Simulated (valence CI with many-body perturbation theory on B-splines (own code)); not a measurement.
# Forbidden lines of Fr LXXXI

Calculated by valence CI with perturbative core correlation (CI+MBPT): five valence electrons over a frozen Dirac-Fock core [He], radial functions for each j: 11 s, 11 p, 10 d, 8 f, 5 g, 2 h, with the one-electron correlation potential Σ1, the two-electron term Σ2, the three-electron term Σ3, Breit, model QED; selected CI, second order for the rest, scaled by the run's own slope (own B-spline code, finite nucleus).

No measured spectrum was set against this ion. As an estimate, large intervals hold to a few tenths of a per cent, small ones and those within an open d or f shell to about a per cent. Among the levels kept, up to 7900 cm⁻¹ of a level comes from second order outside the variational space, and about a tenth of that is noise between levels of different J, which matters for small intervals.

Lines 51 to 100 of 120 in falling wavelength, among levels below 1487.8 Ry, chosen from the decays that carry over 1 % of a level's rate. Wavelengths and rates use the calculated energies. Electric multipoles are in the length gauge, E1 and E2 with the static RPA response of the core. S is in atomic units (e²a₀⁴ for E2 and M2, e²a₀⁶ for E3), for M1 in squared Bohr magnetons. Weak lines are less certain than strong ones. Lines between different terms over intervals too small for the method are left out, as are lines whose strength nearly cancels.

Levels are named by their leading jj configuration (3d3/2^4 stands for four electrons in 3d with j = 3/2), which in mixed levels can hold well under half, so a name can repeat and another be missing. Letters in brackets count levels of one name in rising energy.

```
λ vac (Å)                               Upper                       Lower  Type   A (s⁻¹)  S (a.u.)
   0.9421  (2s^2 2p1/2 2p3/2 3p3/2) J=5/2 [a]  (2s^2 2p1/2 2p3/2^2) J=5/2    E2  5.92e+11  2.35e-06
   0.9418          (2s^2 2p3/2^2 3p3/2) J=7/2        (2s^2 2p3/2^3) J=3/2    E2  1.48e+12  7.82e-06
   0.9417  (2s^2 2p1/2 2p3/2 3p3/2) J=1/2 [a]  (2s^2 2p1/2 2p3/2^2) J=5/2    E2  7.08e+11  9.37e-07
   0.9417          (2s^2 2p3/2^2 3p3/2) J=5/2        (2s^2 2p3/2^3) J=3/2    E2  1.55e+12  6.17e-06
   0.9417          (2s^2 2p3/2^2 3p3/2) J=1/2        (2s^2 2p3/2^3) J=3/2    E2  1.42e+12  1.88e-06
   0.9414          (2s^2 2p1/2^2 3p3/2) J=3/2  (2s^2 2p1/2^2 2p3/2) J=3/2    E2  3.76e+12  9.92e-06
   0.9414  (2s^2 2p1/2 2p3/2 3p3/2) J=3/2 [a]  (2s^2 2p1/2 2p3/2^2) J=5/2    E2  1.94e+12  5.11e-06
   0.9410      (2s^2 2p1/2 2p3/2 3p3/2) J=7/2  (2s^2 2p1/2 2p3/2^2) J=5/2    E2  2.68e+12  1.41e-05
   0.9405  (2s^2 2p1/2 2p3/2 3p3/2) J=5/2 [a]  (2s^2 2p1/2 2p3/2^2) J=3/2    E2  2.36e+12  9.29e-06
   0.9402  (2s^2 2p1/2 2p3/2 3p3/2) J=1/2 [a]  (2s^2 2p1/2 2p3/2^2) J=3/2    E2  2.37e+12  3.10e-06
   0.9398  (2s^2 2p1/2 2p3/2 3p3/2) J=3/2 [a]  (2s^2 2p1/2 2p3/2^2) J=3/2    E2  8.64e+11  2.26e-06
   0.9394      (2s^2 2p1/2 2p3/2 3p3/2) J=7/2  (2s^2 2p1/2 2p3/2^2) J=3/2    E2  3.03e+11  1.58e-06
   0.9390  (2s^2 2p1/2 2p3/2 3p3/2) J=3/2 [b]  (2s^2 2p1/2 2p3/2^2) J=5/2    E2  1.49e+11  3.89e-07
   0.9372      (2s^2 2p3/2^2 3p3/2) J=3/2 [a]        (2s^2 2p3/2^3) J=3/2    E2  4.95e+12  1.28e-05
   0.9362  (2s^2 2p1/2 2p3/2 3p3/2) J=1/2 [b]  (2s^2 2p1/2 2p3/2^2) J=5/2    E2  5.07e+12  6.52e-06
   0.9347      (2s^2 2p3/2^2 3p3/2) J=3/2 [b]        (2s^2 2p3/2^3) J=3/2    E2  3.52e+11  8.96e-07
   0.9347  (2s^2 2p1/2 2p3/2 3p3/2) J=1/2 [b]  (2s^2 2p1/2 2p3/2^2) J=3/2    E2  2.50e+12  3.18e-06
   0.9333  (2s 2p1/2^2 2p3/2 3p3/2) J=1/2 [b]  (2s 2p1/2^2 2p3/2^2) J=5/2    E2  1.36e+12  1.72e-06
   0.9209      (2s 2p1/2^2 2p3/2 3d5/2) J=9/2  (2s 2p1/2^2 2p3/2^2) J=5/2    M2  2.84e+11  1.68e-06
   0.9209      (2s 2p1/2^2 2p3/2 3d5/2) J=9/2  (2s 2p1/2^2 2p3/2^2) J=5/2    E3  1.83e+10  3.27e-07
   0.9183          (2s^2 2p3/2^2 3d5/2) J=7/2        (2s^2 2p3/2^3) J=3/2    M2  4.46e+11  2.08e-06
   0.9175      (2s^2 2p1/2 2p3/2 3d5/2) J=9/2  (2s^2 2p1/2 2p3/2^2) J=5/2    M2  2.84e+11  1.65e-06
   0.9175      (2s^2 2p1/2 2p3/2 3d5/2) J=9/2  (2s^2 2p1/2 2p3/2^2) J=5/2    E3  1.87e+10  3.26e-07
   0.7688  (2s 2p1/2 2p3/2^2 3p3/2) J=7/2 [a]  (2s 2p1/2^2 2p3/2^2) J=5/2    E2  1.25e+12  2.39e-06
   0.7680          (2s^2 2p3/2^2 3d5/2) J=9/2  (2s 2p1/2^2 2p3/2^2) J=5/2    E2  1.34e+11  3.19e-07
   0.7673  (2s 2p1/2 2p3/2^2 3p3/2) J=1/2 [b]  (2s 2p1/2^2 2p3/2^2) J=3/2    E2  2.72e+12  1.29e-06
   0.7665  (2s 2p1/2 2p3/2^2 3p3/2) J=5/2 [d]  (2s 2p1/2^2 2p3/2^2) J=1/2    E2  1.84e+12  2.61e-06
   0.7664      (2s 2p1/2 2p3/2^2 3p3/2) J=9/2  (2s 2p1/2^2 2p3/2^2) J=5/2    E2  3.98e+12  9.39e-06
   0.7663  (2s^2 2p1/2 2p3/2 3p3/2) J=5/2 [a]  (2s^2 2p1/2^2 2p3/2) J=3/2    E2  8.40e+11  1.19e-06
   0.7663  (2s^2 2p1/2 2p3/2 3p3/2) J=5/2 [a]  (2s^2 2p1/2^2 2p3/2) J=3/2    M1  1.51e+11  1.51e-02
   0.7661  (2s^2 2p1/2 2p3/2 3p3/2) J=1/2 [a]  (2s^2 2p1/2^2 2p3/2) J=3/2    E2  1.80e+12  8.49e-07
   0.7658  (2s^2 2p1/2 2p3/2 3p3/2) J=3/2 [a]  (2s^2 2p1/2^2 2p3/2) J=3/2    E2  3.48e+12  3.27e-06
   0.7658  (2s 2p1/2 2p3/2^2 3p3/2) J=5/2 [e]  (2s 2p1/2^2 2p3/2^2) J=1/2    E2  2.15e+12  3.03e-06
   0.7656      (2s^2 2p1/2 2p3/2 3p3/2) J=7/2  (2s^2 2p1/2^2 2p3/2) J=3/2    E2  3.84e+12  7.21e-06
   0.7643  (2s^2 2p1/2 2p3/2 3p3/2) J=3/2 [b]  (2s^2 2p1/2^2 2p3/2) J=3/2    E2  2.68e+11  2.49e-07
   0.7643  (2s^2 2p1/2 2p3/2 3p3/2) J=3/2 [b]  (2s^2 2p1/2^2 2p3/2) J=3/2    M1  1.71e+11  1.13e-02
   0.7639  (2s^2 2p1/2 2p3/2 3p3/2) J=5/2 [b]  (2s^2 2p1/2^2 2p3/2) J=3/2    E2  2.98e+12  4.16e-06
   0.7636      (2s^2 2p3/2^2 3p3/2) J=3/2 [a]  (2s^2 2p1/2 2p3/2^2) J=1/2    E2  6.34e+11  5.88e-07
   0.7634          (2s^2 2p3/2^2 3p3/2) J=7/2  (2s^2 2p1/2 2p3/2^2) J=5/2    E2  1.75e+12  3.24e-06
   0.7633          (2s^2 2p3/2^2 3p3/2) J=5/2  (2s^2 2p1/2 2p3/2^2) J=5/2    E2  3.03e+12  4.20e-06
   0.7633          (2s^2 2p3/2^2 3p3/2) J=1/2  (2s^2 2p1/2 2p3/2^2) J=5/2    E2  4.42e+12  2.04e-06
   0.7624  (2s^2 2p1/2 2p3/2 3p3/2) J=1/2 [b]  (2s^2 2p1/2^2 2p3/2) J=3/2    E2  1.90e+12  8.74e-07
   0.7623          (2s^2 2p3/2^2 3p3/2) J=7/2  (2s^2 2p1/2 2p3/2^2) J=3/2    E2  3.09e+12  5.69e-06
   0.7623          (2s^2 2p3/2^2 3p3/2) J=5/2  (2s^2 2p1/2 2p3/2^2) J=3/2    E2  1.70e+12  2.34e-06
   0.7620      (2s^2 2p3/2^2 3p3/2) J=3/2 [b]  (2s^2 2p1/2 2p3/2^2) J=1/2    E2  4.12e+12  3.78e-06
   0.7603      (2s^2 2p3/2^2 3p3/2) J=3/2 [a]  (2s^2 2p1/2 2p3/2^2) J=5/2    E2  3.43e+12  3.11e-06
   0.7593      (2s^2 2p3/2^2 3p3/2) J=3/2 [a]  (2s^2 2p1/2 2p3/2^2) J=3/2    E2  6.41e+11  5.78e-07
   0.7587      (2s^2 2p3/2^2 3p3/2) J=3/2 [b]  (2s^2 2p1/2 2p3/2^2) J=5/2    E2  5.32e+11  4.78e-07
   0.7499      (2s^2 2p1/2 2p3/2 3d5/2) J=9/2  (2s^2 2p1/2^2 2p3/2) J=3/2    E3  5.21e+10  2.21e-07
   0.7480          (2s^2 2p3/2^2 3d5/2) J=9/2  (2s^2 2p1/2 2p3/2^2) J=5/2    M2  2.43e+11  5.09e-07
```

The calculation behind this needed 2.3 min of wall time on one thread of Arm Neoverse V1. The host was shared with other jobs.
